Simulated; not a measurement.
Species: H3BNO, SMILES `N[B-]O` (charge -1, multiplicity 3).

**Question.** Give a relaxed geometry from B3LYP-D3(BJ)/def2-TZVPD.

**Answer.** This is not unique; one that fits is the end point of this relaxation (other conformers can exist; outside a Z-matrix the atoms follow the SMILES, hydrogens last).
Cartesian coordinates (Å) in one orientation:
```xyz
6

N     -0.870     0.060    -0.179
B      0.426     0.416    -0.556
O      1.626     0.120     0.002
H     -1.694     0.353    -0.693
H     -1.082    -0.513     0.626
H      1.593    -0.436     0.799
```
